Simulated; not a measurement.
Reaction (formal exchange of groups at the Se–C bond): `CC(F)(F)[SeH]` + ethane → `CC[SeH]` + `CC(F)F`

Gas-phase electronic energies from the program, PBE0-D4/def2-TZVP geometries. CCSD(T)/CBS adds triple-zeta CCSD(T) − MP2 to the extrapolated MP2 energy (def2 sets, frozen cores). This one scheme is used for every species. Functionals use def2-TZVPP. For Se outer-core shells are correlated without core-valence functions, which leaves a few kJ/mol of doubt a bond. Scalar relativity is left out up to krypton. One conformer a species, not always the lowest.

**Question.** Is it downhill or uphill in electronic energy at CCSD(T)/CBS, and by how much? (An estimate is asked.)

**Answer.** The calculation gave: Downhill: ΔE = -11.2 kJ/mol.

**Question.** What do these levels give: BHLYP-D4, CAM-B3LYP-D4, B2PLYP, PBE, HF/def2-QZVPP, HF/CBS(def2)? (Best estimate.)

**Answer.** Computed: BHLYP-D4 -13.1, CAM-B3LYP-D4 -8.8, B2PLYP -11.4, PBE -5.5, HF/def2-QZVPP -22.9, HF/CBS(def2) -22.9 kJ/mol.

Largest T1 diagnostic among the species: 0.011.

In def2-TZVPP, CCSD(T) changes the Hartree–Fock value by +10.2 kJ/mol (the triples alone add +2.3 kJ/mol) and MP2 changes it by +9.3 kJ/mol. Leaving LDA and LC-ωPBE aside and taking each functional with its dispersion term where it has one, the values, not all of them listed here, spread over 9.9 kJ/mol, from PBE-QIDH to r2SCAN-D4. LDA lies +4.5 kJ/mol from PBE without D4.

Wall-clock times of runs on species here (8 to 9 atoms): LC-wPBE/def2-TZVPP single point, 1.6 s on 4 threads; CAM-B3LYP-D4/def2-TZVPP single point (4 runs), 0.75 to 4.5 s each on 2 to 4 threads; PBE0-D4/def2-TZVP relaxation (4 runs), 2.7 to 22 s each on 2 to 4 threads; CCSD(T)/def2-QZVPP single point, 4.8 min on 2 threads. The processor was Intel Xeon Platinum 8581C (where recorded). Some hosts were shared, so the times are rough. The program was a development build.
